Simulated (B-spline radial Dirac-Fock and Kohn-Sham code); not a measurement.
**Two-hole binding energies of At⁵⁰⁺**

System: the At⁵⁰⁺ ion, 1s2 2s2 2p6 3s2 3p6 3d10 4s2 4p5.

The computed values come from an atomic code on a B-spline grid: relaxed Dirac-Fock hole states (ΔSCF) with Breit and QED corrections and a finite nucleus. U is the two-hole binding energy less the two single-hole energies, the effective repulsion of the holes after relaxation. Each two-hole energy is an average over J within one jj subconfiguration.

```
          holes  E(a) (eV)  E(b) (eV)  E(ab) (eV)  U (eV)
           1s⁻²    98417.2    98417.2    198658.9  1824.5
   1s⁻¹ 2p1/2⁻¹    98417.2    19463.1    118481.9   601.6
   1s⁻¹ 3p1/2⁻¹    98417.2     6571.9    105215.7   226.7
   1s⁻¹ 3d3/2⁻¹    98417.2     5477.4    104087.0   192.5
   1s⁻¹ 3d5/2⁻¹    98417.2     5350.3    103952.4   185.0
   2s⁻¹ 2p1/2⁻¹    20167.8    19463.1     39967.4   336.6
        2p1/2⁻²    19463.1    19463.1     39361.0   434.8
   2s⁻¹ 3p1/2⁻¹    20167.8     6571.9           ?       ?
   2s⁻¹ 3d3/2⁻¹    20167.8     5477.4     25831.5   186.4
   2s⁻¹ 3d5/2⁻¹    20167.8     5350.3     25698.5   180.5
2p1/2⁻¹ 3d5/2⁻¹    19463.1     5350.3     24998.0   184.7
        3p1/2⁻²     6571.9     6571.9     13292.5   148.7
        3d3/2⁻²     5477.4     5477.4     11105.2   150.5
        3d5/2⁻²     5350.3     5350.3     10847.4   146.9
```

Task: Give the missing two-hole energy and U.

Result: E(ab) = 26923.1 eV and U = 183.5 eV.
